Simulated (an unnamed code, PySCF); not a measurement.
B(Cl)(Me)2(OH2) (C2H8BClO), SMILES CB(C)Cl.O (of its parts, which are bonded in the computed structure), neutral, multiplicity 1. Atoms are numbered in the order given.

```xyz
13

B     -0.0823     0.2671     0.2765
Cl     0.9952    -0.4980    -1.0532
C      0.5028     0.0781     1.7415
H      0.8188    -0.9554     1.9635
H     -0.2136     0.3970     2.5164
H      1.4012     0.7061     1.8523
C     -0.6994     1.6683    -0.1476
H     -1.4456     2.0274     0.5801
H     -1.1632     1.6641    -1.1485
H      0.1065     2.4187    -0.1834
O     -1.4136    -0.8044     0.2225
H     -1.0361    -1.6854     0.3734
H     -1.6952    -0.8093    -0.7060
```

Coordinates come from a PBE0-D3(BJ)/def2-SVP optimisation. The structure was generated by enumeration; whether it is a known compound was not checked.

Two levels are set side by side: PBE-D3(BJ)/def2-SVP (unnamed code) and PBE0-D3(BJ)/def2-SVP (unnamed code). Each level has its own optimised geometry; the coordinates shown are those of the second. Frequencies come from the Hessian of PySCF at each geometry. Differences are taken from unrounded values.

```json
[
 {"quantity": "mean bond length (Å)", "PBE0-D3(BJ)": "1.276", "PBE-D3(BJ)": "1.289", "PBE-D3(BJ) minus PBE0-D3(BJ)": "0.013"},
 {"quantity": "bond B1–Cl2 (Å)", "PBE0-D3(BJ)": "1.875", "PBE-D3(BJ)": "1.897", "PBE-D3(BJ) minus PBE0-D3(BJ)": "0.022"},
 {"quantity": "bond B1–C3 (Å)", "PBE0-D3(BJ)": "1.589", "PBE-D3(BJ)": "1.596", "PBE-D3(BJ) minus PBE0-D3(BJ)": "0.007"},
 {"quantity": "bond B1–C7 (Å)", "PBE0-D3(BJ)": "1.589", "PBE-D3(BJ)": "1.589", "PBE-D3(BJ) minus PBE0-D3(BJ)": "0.000"},
 {"quantity": "bond B1–O11 (Å)", "PBE0-D3(BJ)": "1.710", "PBE-D3(BJ)": "1.756", "PBE-D3(BJ) minus PBE0-D3(BJ)": "0.047"},
 {"quantity": "bond C3–H4 (Å)", "PBE0-D3(BJ)": "1.103", "PBE-D3(BJ)": "1.112", "PBE-D3(BJ) minus PBE0-D3(BJ)": "0.009"},
 {"quantity": "bond C3–H5 (Å)", "PBE0-D3(BJ)": "1.102", "PBE-D3(BJ)": "1.112", "PBE-D3(BJ) minus PBE0-D3(BJ)": "0.009"},
 {"quantity": "bond C3–H6 (Å)", "PBE0-D3(BJ)": "1.102", "PBE-D3(BJ)": "1.110", "PBE-D3(BJ) minus PBE0-D3(BJ)": "0.008"},
 {"quantity": "bond C7–H8 (Å)", "PBE0-D3(BJ)": "1.102", "PBE-D3(BJ)": "1.111", "PBE-D3(BJ) minus PBE0-D3(BJ)": "0.008"},
 {"quantity": "bond C7–H9 (Å)", "PBE0-D3(BJ)": "1.103", "PBE-D3(BJ)": "1.109", "PBE-D3(BJ) minus PBE0-D3(BJ)": "0.006"},
 {"quantity": "bond C7–H10 (Å)", "PBE0-D3(BJ)": "1.102", "PBE-D3(BJ)": "1.110", "PBE-D3(BJ) minus PBE0-D3(BJ)": "0.009"},
 {"quantity": "bond O11–H12 (Å)", "PBE0-D3(BJ)": "0.970", "PBE-D3(BJ)": "0.980", "PBE-D3(BJ) minus PBE0-D3(BJ)": "0.010"},
 {"quantity": "bond O11–H13 (Å)", "PBE0-D3(BJ)": "0.970", "PBE-D3(BJ)": "0.989", "PBE-D3(BJ) minus PBE0-D3(BJ)": "0.019"},
 {"quantity": "highest harmonic wavenumber (cm⁻¹)", "PBE0-D3(BJ)": "3855", "PBE-D3(BJ)": "3676", "PBE-D3(BJ) minus PBE0-D3(BJ)": "-179"},
 {"quantity": "mean harmonic wavenumber (cm⁻¹)", "PBE0-D3(BJ)": "1400", "PBE-D3(BJ)": "1353", "PBE-D3(BJ) minus PBE0-D3(BJ)": "-47"},
 {"quantity": "zero-point energy (kcal/mol)", "PBE0-D3(BJ)": "66.04", "PBE-D3(BJ)": "63.83", "PBE-D3(BJ) minus PBE0-D3(BJ)": "-2.22"}
]
```

GGA bonds tend to be longer and softer than those of functionals with exact exchange. Differences between two approximate levels are no errors against the true value.
